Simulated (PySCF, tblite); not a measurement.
Isomers of C3H7NO2Si. Level: GFN2-xTB in tblite, geometry and Hessian alike; calculated harmonic values, unscaled, isolated species. Against measured fundamentals such values can be off by several per cent, at times by over 20. Modes of hydrogen on silicon can be 10 to 20 % off. One conformer each.

Electronic energies: PBE0/pcSseg-1 single points on the GFN2-xTB geometries (PySCF, gas phase).

```tsv
SMILES	electronic energy, lowest = 0 (kcal/mol)
NC(=O)[Si@H]1CCO1	0.0
CC(=O)O/C=N/[SiH3]	17.3
C=NC(=C)O[SiH2]O	6.1
```

**Question.** How do GFN2-xTB zero-point energies change the relative energies?

**Answer.** 
```
            SMILES  ZPE (kcal/mol)  of it from modes above 1550 cm⁻¹  electronic (kcal/mol)  with ZPE, lowest = 0 (kcal/mol)  lowest mode (cm⁻¹)  rings
 NC(=O)[Si@H]1CCO1            64.0                              32.9                    0.0                              0.0                  42      1
  C=NC(=C)O[SiH2]O            60.3                              34.2                    6.1                              2.4                  59      0
CC(=O)O/C=N/[SiH3]            58.9                              32.0                   17.3                             12.1                   3      0
```

The zero-point energies span 5.1 kcal/mol, from `CC(=O)O/C=N/[SiH3]` to `NC(=O)[Si@H]1CCO1`. The order is unchanged.

**Question.** And how do the electronic energies of GFN2-xTB itself compare?

**Answer.** `NC(=O)[Si@H]1CCO1` 30.6; `C=NC(=C)O[SiH2]O` 0.0; `CC(=O)O/C=N/[SiH3]` 24.0 kcal/mol, lowest = 0. Against the energies above, taken from the same isomer `NC(=O)[Si@H]1CCO1`, the largest difference is 36.7 kcal/mol.

Wall times with 14 atoms in the input: PBE0/pcSseg-1 NMR shielding in PySCF (3 runs), 21 to 65 s each. They ran on one thread of various Arm Neoverse and Intel Xeon processors. Each time covers all that its run computed. The hosts were shared with other jobs, which can slow a run.
